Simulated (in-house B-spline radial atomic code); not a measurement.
Cu¹⁴⁺. Computed with a B-spline radial atomic code. Model: all-electron spherical atom, spin shells full or empty, radial basis limit, no spin-orbit coupling: exact exchange with a local potential (Slater, KLI or optimised effective potential, whose far tail is KLI's), no correlation.

Exchange potential has not reached -1/r at the last radius.

The run also made RPA and GW results, which its time includes.

The Slater potential averages the orbital exchange potentials with the orbital densities as weights, KLI adds orbital constants, and the optimised effective potential minimises the exact-exchange energy among local potentials. So their energies lie above Hartree-Fock in the order OEP, KLI, Slater. All fall off as −1/r, unlike LDA and GGA exchange.

Command:
```bash
python run_gw.py task.json out
```
Settings (lengths in bohr, energies in hartree):
```
Z                      29
electrons              15
configuration          [Ne] 3s2 3p3
hamiltonian            nr
method                 slater
lmax                   9
spin_polarised         True
box_radius             5.25
intervals              65
```

Time taken, with all properties: 3.6 s on 1 thread of Intel(R) Xeon(R) Platinum 8488C (Sapphire Rapids), with other jobs on the host.

Given: hamiltonian non-relativistic; mean-field start Slater potential.

Computed: energy above Hartree-Fock 94.155 millihartree; virial ratio -E/T less 1 -0.011141.

```tsv
radius (bohr)	r times exchange potential up (hartree bohr)	r times exchange potential down (hartree bohr)
0.00172	-0.05128	-0.051286
0.00208	?	?
0.0025	-0.074403	-0.074412
0.00301	?	?
0.00362	-0.10736	-0.10737
0.00435	-0.12865	-0.12866
0.00524	-0.15434	-0.15436
0.00631	-0.18481	-0.18483
0.00759	-0.22059	-0.2206
0.00914	-0.26278	-0.26279
0.011	-0.31166	-0.31165
0.0132	-0.3668	-0.36677
0.0159	-0.43029	-0.43022
0.0192	-0.50144	-0.50131
0.0231	-0.57636	-0.57616
0.0278	-0.65389	-0.65363
0.0334	-0.72919	-0.72891
0.0402	-0.79799	-0.79783
0.0484	-0.85216	-0.85218
0.0583	-0.88373	-0.88305
0.0701	-0.892	-0.8867
0.0844	-0.8994	-0.88249
0.102	-0.94755	-0.91691
0.122	-1.0448	-1.0073
0.147	-1.176	-1.1386
0.177	-1.3015	-1.2694
0.213	-1.3898	-1.3685
0.256	-1.4117	-1.4154
0.309	-1.3263	-1.391
0.372	-1.1932	-1.2511
0.447	-1.2252	-1.0246
0.538	-1.3588	-0.92372
0.648	-1.4579	-0.94297
0.78	-1.4769	-0.97581
0.938	-1.431	-0.99315
1.13	-1.3561	-0.99883
1.36	-1.2823	-0.99991
```

Problem. What belongs in the row 0.00208?

Solution. r times exchange potential up (hartree bohr): -0.061966; r times exchange potential down (hartree bohr): -0.061973.

Problem. What belongs in the row 0.00301?

Solution. r times exchange potential up (hartree bohr): -0.089454; r times exchange potential down (hartree bohr): -0.089464.

```json
{"occupied": "1s up", "level (hartree)": "-344.15", "Hartree-Fock level (hartree)": "-346.38"}
{"occupied": "1s down", "level (hartree)": "-344.09", "Hartree-Fock level (hartree)": "-346.18"}
{"occupied": "2s up", "level (hartree)": "-57.505", "Hartree-Fock level (hartree)": "-58.059"}
{"occupied": "2s down", "level (hartree)": "-57.432", "Hartree-Fock level (hartree)": "-57.917"}
{"occupied": "2p up", "level (hartree)": "?", "Hartree-Fock level (hartree)": "?"}
{"occupied": "2p down", "level (hartree)": "-52.912", "Hartree-Fock level (hartree)": "-52.686"}
{"occupied": "3s up", "level (hartree)": "?", "Hartree-Fock level (hartree)": "?"}
{"occupied": "3s down", "level (hartree)": "-18.787", "Hartree-Fock level (hartree)": "-18.505"}
{"occupied": "3p up", "level (hartree)": "-17.906", "Hartree-Fock level (hartree)": "-17.621"}
```

Problem. What belongs in the row 2p up?

Solution. level (hartree): -53.032; Hartree-Fock level (hartree): -52.953.

Problem. What belongs in the row 3s up?

Solution. level (hartree): -19.372; Hartree-Fock level (hartree): -19.479.

| empty | level (hartree) |
| --- | --- |
| 3p down | -17.349 |
| 3d up | -15.617 |
| 3d down | -15.192 |
| 4s up | -9.6159 |
| 4s down | ? |
| 4p up | -9.047 |
| 4p down | ? |
| 4d up | -8.2108 |
| 4d down | -7.9694 |
| 4f up | -7.5778 |
| 4f down | -7.1937 |

Problem. What belongs in the row 4s down?

Solution. level (hartree): -9.3378.

Problem. What belongs in the row 4p down?

Solution. level (hartree): -8.7825.

The highest level, 3p up, differs from Hartree-Fock by -7.8 eV and the deepest, 1s up, by +60.6 eV: the Slater potential lacks the response part and is deeper than the optimised one throughout, so the top level comes too deep.
